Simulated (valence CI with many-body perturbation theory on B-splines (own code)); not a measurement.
# Sensitivity of CI+MBPT for Ds VI

Calculated by configuration interaction combined with many-body perturbation theory (CI+MBPT): five valence electrons over a frozen Dirac-Fock core [Rn] 5f14, a basis of 6 s, 6 p, 5 d, 5 f, 1 g functions for each j, with the one-electron correlation potential Σ1, the two-electron term Σ2, the three-electron term Σ3, Breit, model QED; selected CI, second order for the rest, scaled by the run's own slope (own B-spline code, finite nucleus).

No measured spectrum was set against this ion. As an estimate, terms of the open shell hold to 2 to 4 % of their energy, and close levels can change places; different configurations can be misplaced against each other by 1,000 to 8,000 cm⁻¹. Among the levels kept, up to 1100 cm⁻¹ of a level comes from second order outside the variational space, and about a tenth of that is noise between levels of different J, which matters for small intervals. Only levels of the ground parity were solved; by the run's estimate the other parity begins above the list, which can be wrong where configurations are misplaced.

The reference run has the lowest level (6d3/2^4 6d5/2) J=5/2 and an ionisation energy of 65.9391 eV. Its largest variational space holds 9999 state functions.

Levels are named by their leading jj configuration (3d3/2^4 stands for four electrons in 3d with j = 3/2), which in mixed levels can hold well under half, so a name can repeat and another be missing. Letters in brackets count levels of one name in rising energy.

Changed runs:
A. logarithmic knot step 0.27 → 0.33
B. scale of Σ1 1 → 0 (bad on purpose)
C. three-electron term on → off

Excitation energies of the reference run in cm⁻¹, and shifts in cm⁻¹:

```
                      Level  Reference        A        B        C
(6d3/2^3 6d5/2^2) J=5/2 [a]      16527     -2.8    -1441      -36
         (6d3/2^4 7s) J=1/2      22715     -2.6     -492     -651
(6d3/2^3 6d5/2^2) J=3/2 [a]      26022     -3.7    -1806      -94
(6d3/2^3 6d5/2^2) J=7/2 [a]      26601     -3.7    -1776     -0.2
   (6d3/2^3 6d5/2^2) J=11/2      29834     -3.8    -1865     +113
(6d3/2^3 6d5/2^2) J=5/2 [b]      31024     -4.5    -2160      -67
    (6d3/2^3 6d5/2^2) J=9/2      31753     -4.3    -2010      +53
    (6d3/2^3 6d5/2^2) J=1/2      36326     -4.5              -182
(6d3/2^3 6d5/2^2) J=7/2 [b]      37326     -4.6    -2073      +41
   (6d3/2^3 6d5/2 7s) J=3/2      41612     -6.0    -2217     -737
(6d3/2^2 6d5/2^3) J=5/2 [a]      41865     -6.6    -3502     -141
(6d3/2^3 6d5/2^2) J=3/2 [b]      43097     -5.6    -2618     -188
     Ionisation energy (eV)    65.9391  -0.0038  -1.2716  +0.0275
```

A blank means that the level has no clear partner in that run.

Timing: 4 timed runs behind this took 1.7 to 1.9 min of wall time each, on one thread of Intel Xeon Platinum 8375C (Ice Lake). The hosts were shared with other jobs.
